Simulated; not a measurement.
Mc III, 113 electrons, occupied as [Hg] 5f14 6p5 6d10 7s2 7p2 (not the ground configuration).

Method: scalar-relativistic Kohn-Sham, BLYP, spin-polarised, spherical densities, finite nucleus; open shells are filled with parallel spins first (spin-orbit coupling, left out, can overturn this in heavy ions); Fermi nuclear charge, rms radius 6.1 fm (estimated from 0.836 A^(1/3) + 0.57 fm); computed with a radial shooting solver on a logarithmic mesh with Libxc functionals.

Energy parts (hartree):
total: -50424.3567
kinetic: 68430.8360
electron-nucleus: -135789.2450
Hartree: 17653.4082
exchange-correlation: -719.3558

Orbitals (lengths in bohr, moments of r in powers of bohr):
| orbital | occ. | eigenvalue (hartree) | <r^4> |
|---|---|---|---|
| 1s up | 1 | -7603.158 | 5.217e-08 |
| 1s down | 1 | -7603.153 | 5.217e-08 |
| 2s up | 1 | -1570.018 | 6.220e-06 |
| 2s down | 1 | -1570.015 | 6.220e-06 |
| 2p up | 3 | -1155.653 | 8.047e-06 |
| 2p down | 3 | -1155.649 | 8.047e-06 |
| 3s up | 1 | -424.4084 | 0.0002233 |
| 3s down | 1 | -424.4054 | 0.0002233 |
| 3p up | 3 | -314.3143 | 0.0003484 |
| 3p down | 3 | -314.3114 | 0.0003484 |
| 3d up | 5 | -251.2423 | 0.0002845 |
| 3d down | 5 | -251.2395 | 0.0002845 |
| 4s up | 1 | -123.6853 | 0.004150 |
| 4s down | 1 | -123.6811 | 0.004149 |
| 4p up | 3 | -88.11454 | 0.007016 |
| 4p down | 3 | -88.11029 | 0.007016 |
| 4d up | 5 | -64.15422 | 0.008563 |
| 4d down | 5 | -64.14973 | 0.008562 |
| 4f up | 7 | -42.42124 | 0.007643 |
| 4f down | 7 | -42.41696 | 0.007642 |
| 5s up | 1 | -33.75059 | 0.05865 |
| 5s down | 1 | -33.74214 | 0.05865 |
| 5p up | 3 | -21.82171 | 0.1104 |
| 5p down | 3 | -21.81412 | 0.1103 |
| 5d up | 5 | -12.99859 | 0.1855 |
| 5d down | 5 | -12.98921 | 0.1851 |
| 5f up | 7 | -4.98969 | 0.3958 |
| 5f down | 7 | -4.97470 | 0.3937 |
| 6s up | 1 | -7.35314 | 0.9339 |
| 6s down | 1 | -7.32266 | 0.9329 |
| 6p up | 3 | -3.99168 | 2.303 |
| 6p down | 2 | -3.95784 | 2.306 |
| 6d up | 5 | -1.57156 | 8.109 |
| 6d down | 5 | -1.54029 | 8.022 |
| 7s up | 1 | -1.36896 | 25.89 |
| 7s down | 1 | -1.33366 | 25.57 |
| 7p up | 2 | -0.73392 | 96.67 |
| 7p down | 0 | -0.69234 | 103.0 |

The highest occupied level is 7p up at -19.971 eV. Spin moment in Bohr magnetons: 3. The spin density at the nucleus is -129.92 e/bohr^3 (1s -22.68, 2s 9.88, 3s 8.91, 4s 3.33, 5s 6.33, 6s -65.02, 7s -70.68). Summed over all electrons, <r^2> = 70.62 bohr^2, which gives a Langevin (diamagnetic) susceptibility term of -55.9 x 10^-6 cm^3/mol.

The run behind this took 0.5 s on one thread (processor not recorded).
